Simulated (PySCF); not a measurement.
B3LYP has the VWN-RPA correlation part, as in Gaussian. 

Level of theory: PySCF with B3LYP-D3(BJ)/def2-TZVP.

```python
import json, numpy as np
from pyscf import gto, dft
from fastk import lowrank_exchange
atoms = """
C      2.546965    -0.401228    -0.112433
C      1.442860     0.089733    -0.123288
Si    -0.193952     0.840621    -0.031899
Si    -1.957128    -0.417140     0.054375
H      3.517806    -0.836014    -0.111772
H     -0.239802     2.142918    -0.726365
H     -3.251990     0.270913     0.250192
H     -1.864758    -1.689802     0.801190
"""
def scf(charge, spin, dm0=None):
    mol = gto.M(atom=atoms, basis='def2-tzvp', ecp={}, charge=charge, spin=spin, verbose=4, max_memory=1680)
    mf = dft.KS(mol, xc='b3lyp').density_fit(auxbasis="def2-universal-jkfit")
    mf.disp = 'd3bj'
    mf.grids.level = 3
    mf.conv_tol = 1e-8
    mf.max_cycle = 60
    mf.kernel(dm0)
    if not mf.converged:
        mf = mf.newton().run(mf.mo_coeff, mf.mo_occ).undo_soscf()
    return mf
mf = scf(0, 0)
lowrank_exchange(mf)  # same exchange matrices as the stock routine, built faster for response steps
e, occ = np.ravel(mf.mo_energy), np.ravel(mf.mo_occ)
ev = 27.211386245988
occupied, empty = np.sort(e[occ > 0]) * ev, np.sort(e[occ == 0]) * ev
print("highest occupied levels (eV):", np.round(occupied[-6:], 3))
print("lowest empty levels (eV):", np.round(empty[:6], 3))
res = dict(converged=bool(mf.converged), energy=mf.e_tot, dispersion=float(mf.get_dispersion()) if mf.do_disp() else 0.0, nlc=bool(mf.do_nlc()), nao=mf.mol.nao, cycles=mf.cycles,
           occupied=occupied[-8:].tolist(), empty=empty[:8].tolist(), dipole=mf.dip_moment().tolist(), s2=float(mf.spin_square()[0]),
           mulliken=mf.mulliken_pop(verbose=3)[1].tolist(), meta_lowdin=mf.mulliken_meta(verbose=3)[1].tolist())
mf.grids = dft.gen_grid.Grids(mf.mol).set(level=1).build()  # coarser grid for the response steps
res["stable_to_uks"] = bool(mf.stability(internal=False, external=True, return_status=True)[3])
json.dump(res, open("result.json", "w"))
```

Output (fastk is a local helper that only speeds up exchange builds; the second block of atomic charges is the meta-Löwdin one):

```
nuclear repulsion = 160.925559541316
number of shells = 64
number of NR pGTOs = 250
number of NR cGTOs = 160
basis = def2-tzvp
ecp = {}

******** <class 'pyscf.df.df_jk.DFRKS'> ********
method = DFRKS
initial guess = minao
damping factor = 0
level_shift factor = 0
DIIS = <class 'pyscf.scf.diis.CDIIS'>
diis_start_cycle = 1
diis_space = 8
diis_damp = 0
SCF conv_tol = 1e-08
SCF conv_tol_grad = None
SCF max_cycles = 60
direct_scf = False
XC library pyscf.dft.libxc version 7.1.2
    S. Lehtola, C. Steigemann, M. J. T. Oliveira, and M. A. L. Marques,  SoftwareX 7, 1–5 (2018)
XC functionals = b3lyp
    P. J. Stephens, F. J. Devlin, C. F. Chabalowski, and M. J. Frisch,  J. Phys. Chem. 98, 11623 (1994)
radial grids:
    Treutler-Ahlrichs [JCP 102, 346 (1995); DOI:10.1063/1.469408] (M4) radial grids

becke partition: Becke, JCP 88, 2547 (1988); DOI:10.1063/1.454033
grids dens level: 3
symmetrized grids: False
small_rho_cutoff = 0
Initial guess from minao.
tot grids = 105832
******** <class 'pyscf.df.df.DF'> ********
auxbasis = def2-universal-jkfit
Calc dispersion correction with DFTD3.
Parameters: xc=b3lyp, version=d3bj, atm=False
init E= -657.795218435666
  HOMO = -0.213642385652694  LUMO = -0.120275074469617  gap/eV = 2.54065
cycle= 1 E= -657.544129847292  delta_E= 0.251  |g|= 0.395  |ddm|= 2.55
  HOMO = -0.201449603732039  LUMO = -0.0869362128264903  gap/eV = 3.11607
cycle= 2 E= -657.510669504307  delta_E= 0.0335  |g|= 0.492  |ddm|= 0.675
  HOMO = -0.212489568171222  LUMO = -0.0913975171761727  gap/eV = 3.29508
cycle= 3 E= -657.579232592092  delta_E= -0.0686  |g|= 0.107  |ddm|= 0.475
  HOMO = -0.214628033831488  LUMO = -0.0915074768853685  gap/eV = 3.35028
cycle= 4 E= -657.582205443536  delta_E= -0.00297  |g|= 0.0629  |ddm|= 0.173
  HOMO = -0.216216037770184  LUMO = -0.0924323548766139  gap/eV = 3.36833
cycle= 5 E= -657.583503325702  delta_E= -0.0013  |g|= 0.014  |ddm|= 0.0651
  HOMO = -0.215139739073049  LUMO = -0.0917560791067196  gap/eV = 3.35744
cycle= 6 E= -657.583548939774  delta_E= -4.56e-05  |g|= 0.00792  |ddm|= 0.0202
  HOMO = -0.215229292634582  LUMO = -0.0917930170868573  gap/eV = 3.35887
cycle= 7 E= -657.583570146375  delta_E= -2.12e-05  |g|= 0.0012  |ddm|= 0.00988
  HOMO = -0.21530004802678  LUMO = -0.091810300026367  gap/eV = 3.36033
cycle= 8 E= -657.58357073971  delta_E= -5.93e-07  |g|= 0.000142  |ddm|= 0.00177
  HOMO = -0.215282298174724  LUMO = -0.0917886697940773  gap/eV = 3.36043
cycle= 9 E= -657.583570746628  delta_E= -6.92e-09  |g|= 3.86e-05  |ddm|= 0.000239
  HOMO = -0.215291951176024  LUMO = -0.0917963685991054  gap/eV = 3.36049
Extra cycle  E= -657.583570745859  delta_E= 7.69e-10  |g|= 6.64e-05  |ddm|= 0.000112
converged SCF energy = -657.583570745859
highest occupied levels (eV): [-11.087  -9.92   -9.427  -8.63   -8.123  -5.858]
lowest empty levels (eV): [-2.498e+00 -6.550e-01  1.000e-03  3.270e-01  7.880e-01  1.157e+00]
Calc dispersion correction with DFTD3.
Parameters: xc=b3lyp, version=d3bj, atm=False
Dipole moment(X, Y, Z, Debye):  0.55179, -0.20841,  0.00794
 ** Mulliken atomic charges  **
charge of    0C =     -0.11883
charge of    1C =     -0.17861
charge of    2Si =      0.13653
charge of    3Si =      0.01340
charge of    4H =      0.19085
charge of    5H =     -0.01191
charge of    6H =     -0.01828
charge of    7H =     -0.01315
 ** Mulliken atomic charges  **
charge of    0C =     -0.14048
charge of    1C =     -0.27670
charge of    2Si =      0.31484
charge of    3Si =      0.09206
charge of    4H =      0.17629
charge of    5H =     -0.05800
charge of    6H =     -0.05543
charge of    7H =     -0.05258
tot grids = 33072
rhf_real2complex: lowest eigs of H = [0.08706192 0.14715288 0.16360434]
<class 'pyscf.df.df_jk.DFRKS'> wavefunction is stable in the real -> complex stability analysis
rhf_external: lowest eigs of H = [0.01986926 0.11645914 0.12375847]
<class 'pyscf.df.df_jk.DFRKS'> wavefunction is stable in the RHF/RKS -> UHF/UKS stability analysis
```

Cost: roughly 40 core-seconds.
